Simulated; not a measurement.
Reactions of AlCl2F, SMILES `[F][Al]([Cl])[Cl]`.

Program: an electronic-structure code. Geometries: PBE0-D4/def2-TZVP. ΔE: electronic, gas phase. CCSD(T)/CBS adds triple-zeta CCSD(T) − MP2 to the extrapolated MP2 energy (def2 sets, frozen cores). This one scheme is used for every species. DFT in def2-TZVPP. def2 core potentials past Kr. For Ga, I outer-core shells are correlated without core-valence functions, which leaves a few kJ/mol of doubt a bond. Scalar relativity is left out up to krypton. One conformer a species, not always the lowest. Close contacts that the SMILES don't draw, and that count in the energies: Ga···O 2.20 Å in `O[Si](O)(O)[O][GaH2]`.

```
                                                                                                                           reaction  r2SCAN-D4 (kJ/mol)  PBE0-D4 (kJ/mol)
                                                                               `[F][Al]([Cl])[Cl]` + HI → `[Cl][Al]([Cl])[I]` + H–F                  33                20
                                        `[F][Al]([Cl])[Cl]` + `O[Si](O)(O)[O][GaH2]` → `O[Si](O)(O)[O][Al]([F])[Cl]` + `[Cl][GaH2]`                 -33               -36
`[F][Al]([Cl])[Cl]` + `O[B-]1(Cl)OC(C(F)(F)F)=CC(C(F)(F)F)=[O+]1` → `FC(F)(F)C1=CC(C(F)(F)F)=[O+][Al-]([F])([Cl])[O]1` + `OB(Cl)Cl`                 -75               -71
                                              `[F][Al]([Cl])[Cl]` + `CC[N](C)[GaH][Cl]` → `CC[N](C)[Al]([Cl])[Cl]` + `[F][GaH][Cl]`                  42                41
                                          `[F][Al]([Cl])[Cl]` + `CO[Si](N)([SiH3])Cl` → `C[O][Al]([Cl])[Cl]` + `N[Si](F)([SiH3])Cl`                   8                 9
                                                                            `[F][Al]([Cl])[Cl]` + NH₃ → `[NH2][Al]([Cl])[Cl]` + H–F                  82                75
                                                                        `[F][Al]([Cl])[Cl]` + ethanol → `CC[O][Al]([Cl])[Cl]` + H–F                  43                39
```

Q: Give the CCSD(T)/CBS values in the same order. (Estimate.)

A: The calculation gave: 25, -34, -70, 53, 12, 79, 39 kJ/mol.

Largest T1 diagnostic: 0.015, for `O[B-]1(Cl)OC(C(F)(F)F)=CC(C(F)(F)F)=[O+]1`.

Wall times of runs on species here (2 to 18 atoms): PBE0-D4/def2-TZVPP single point (20 runs), 0.15 to 15 s each on 2 to 11 threads, plus one NVIDIA H100 GPU for 6 of the runs; r2SCAN-D4/def2-TZVPP single point (20 runs), 0.5 to 16 s each on 2 to 11 threads, plus one NVIDIA H100 GPU for 6 of the runs; PBE0-D4/def2-TZVP relaxation (20 runs), 0.76 to 91 s each on 2 to 11 threads, plus one NVIDIA H100 GPU for 7 of the runs; PBE0-D4/def2-TZVP vibrational analysis (15 runs), 1.2 s to 3.1 min each on 2 to 4 threads, plus one NVIDIA H100 GPU for 2 of the runs. They ran on various AMD EPYC, Arm Neoverse and Intel Xeon processors (where recorded). Some hosts and some GPUs were shared with other jobs. The program was a development build.
